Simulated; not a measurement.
All-electron atom: Rn I in [Rn] (the NIST ground configuration).

Calculated with a radial shooting solver on a logarithmic mesh with Libxc functionals: scalar-relativistic Kohn-Sham, BLYP, spin-unpolarised, spherical densities, point nucleus.

Energy parts (hartree):
part                       energy
total                 -23557.7366
kinetic                27038.8117
electron-nucleus      -59127.4893
Hartree                 8951.6077
exchange-correlation    -420.6667

Orbitals (lengths in bohr, moments of r in powers of bohr; r(90%) holds 90 % of the orbital's charge):
[
 {"orbital": "1s", "occ.": "2", "eigenvalue (hartree)": "-3625.742", "<r^4>": "2.775e-07", "r(90%)": "0.0277"},
 {"orbital": "2s", "occ.": "2", "eigenvalue (hartree)": "-660.2245", "<r^4>": "0.00003925", "r(90%)": "0.0985"},
 {"orbital": "2p", "occ.": "6", "eigenvalue (hartree)": "-559.5916", "<r^4>": "0.00003375", "r(90%)": "0.0947"},
 {"orbital": "3s", "occ.": "2", "eigenvalue (hartree)": "-161.9060", "<r^4>": "0.001397", "r(90%)": "0.239"},
 {"orbital": "3p", "occ.": "6", "eigenvalue (hartree)": "-133.4663", "<r^4>": "0.001599", "r(90%)": "0.248"},
 {"orbital": "3d", "occ.": "10", "eigenvalue (hartree)": "-106.2841", "<r^4>": "0.001228", "r(90%)": "0.233"},
 {"orbital": "4s", "occ.": "2", "eigenvalue (hartree)": "-38.58285", "<r^4>": "0.02952", "r(90%)": "0.510"},
 {"orbital": "4p", "occ.": "6", "eigenvalue (hartree)": "-29.27624", "<r^4>": "0.04013", "r(90%)": "0.552"},
 {"orbital": "4d", "occ.": "10", "eigenvalue (hartree)": "-19.07375", "<r^4>": "0.05229", "r(90%)": "0.592"},
 {"orbital": "4f", "occ.": "14", "eigenvalue (hartree)": "-7.95301", "<r^4>": "0.07195", "r(90%)": "0.639"},
 {"orbital": "5s", "occ.": "2", "eigenvalue (hartree)": "-7.40405", "<r^4>": "0.6190", "r(90%)": "1.09"},
 {"orbital": "5p", "occ.": "6", "eigenvalue (hartree)": "-4.68709", "<r^4>": "1.057", "r(90%)": "1.25"},
 {"orbital": "5d", "occ.": "10", "eigenvalue (hartree)": "-1.69199", "<r^4>": "2.820", "r(90%)": "1.59"},
 {"orbital": "6s", "occ.": "2", "eigenvalue (hartree)": "-0.79939", "<r^4>": "22.93", "r(90%)": "2.69"},
 {"orbital": "6p", "occ.": "6", "eigenvalue (hartree)": "-0.27714", "<r^4>": "85.14", "r(90%)": "3.73"}
]

The highest occupied level is 6p at -7.541 eV. The density falls to 0.001 e/bohr^3 at r = 4.59 bohr. Summed over all electrons, <r^2> = 76.71 bohr^2, which gives a Langevin (diamagnetic) susceptibility term of -60.8 x 10^-6 cm^3/mol.

The run behind this took 3.6 s of wall time on one thread (processor not recorded).
